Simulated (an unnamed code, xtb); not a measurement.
# Ranking isomers of C4H6BClSi

10 gas-phase structures of C4H6BClSi, from a drawn sample of its isomers (lower ones may exist). Each was relaxed with GFN2-xTB:

A. `[SiH3]C1=CB(Cl)C=C1`, a singlet
B. `[SiH3]C1=CC(Cl)=CB1`, a singlet
C. `[SiH3]C1=CBC=C1Cl`, a singlet
D. `[SiH3]B1C=CC=C1Cl`, a singlet
E. `[SiH3]C1=C(Cl)BC=C1`, a singlet
F. `[SiH3]C1=CC=C(Cl)B1`, a singlet
G. `[SiH3]C1=C(Cl)C=CB1`, a singlet
H. `[SiH3]C1=CC=CB1Cl`, a singlet
I. `[SiH3]C1=CBC(Cl)=C1`, a singlet
J. `[SiH3]B1C=CC(Cl)=C1`, a singlet

Task: Estimate their order in r2SCAN-D4/def2-SVP energy at these geometries, lowest first.

Result: Calculated order at r2SCAN-D4/def2-SVP: H (0.0), A (2.6), G (35.6), B (36.7), C (37.7), F (40.4), E (41.2), J (41.2), I (43.0), D (44.8) kcal/mol. Less than 1 kcal/mol parts B and C; F and E; E and J, so the order within those pairs means little.

Energies above the lowest of each column, in kcal/mol; the last columns are at B3LYP-D3(BJ)/def2-SVP geometries and were run for some of them only (a dash: not run or not comparable):

```csv
structure,GFN2-xTB,HF/STO-3G,r2SCAN-D4/def2-SVP,B3LYP-D3(BJ)/def2-SVP,CCSD(T)/def2-SVP + ΔMP2/def2-TZVPP
H,0.0,0.2,0.0,0.0,0.0
A,0.7,0.0,2.6,2.7,2.6
G,18.4,32.3,35.6,–,–
B,19.2,32.7,36.7,–,–
C,17.8,32.5,37.7,–,–
F,21.7,33.3,40.4,–,–
E,20.2,32.3,41.2,–,–
J,28.3,39.7,41.2,–,–
I,21.4,33.0,43.0,–,–
D,30.1,39.9,44.8,–,–
```

Every level run on H puts it lowest or level with the lowest. Frequencies (GFN2-xTB) were run for A, H alone. ΔMP2 is the change of the MP2 energy from the smaller to the larger basis.

Over these structures GFN2-xTB departs from r2SCAN-D4/def2-SVP by 5.8 kcal/mol on average once a common shift is removed. The r2SCAN-D4/def2-SVP energy: about 6 s on a shared host. (unnamed code, xtb 6.7.1.)

Hardware used for the timed runs behind this: 2 threads of Intel Xeon at 2.5 GHz (Skylake/Cascade Lake). The machines were shared with other jobs. The unnamed code was a development build.
